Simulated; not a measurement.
Q: Coulomb parameter of the 3d shell of neutral chromium in the model configuration [Ar] 3d5 4s1, as a second difference U = [E(n + 0.25) + E(n - 0.25) - 2 E(n)] / (0.25)^2 with all orbitals relaxed. "Bare": the charge of the atom changes with n. "Screened": the 4s shell takes up the change at fixed total charge, which measures U(3d,3d) + U(4s,4s) - 2 U(3d,4s). All-electron calculation, Dirac Kohn-Sham, LDA (Slater exchange, Perdew-Wang correlation), spin-unpolarised, spherical densities, finite nucleus; open shells are shared between the two j in proportion to 2j + 1; Fermi nuclear charge, rms radius 3.6452 fm. Program: a radial shooting solver on a logarithmic mesh with Libxc functionals. Estimate both.

A: U(bare) = 8.615 eV, U(screened by 4s) = 1.648 eV. The step up makes a negative ion, whose loosely bound charge lowers the bare value.

Cost: 5 timed runs behind this took 0.09 to 0.13 s of wall time each (median 0.1 s), on one thread (processor not recorded).
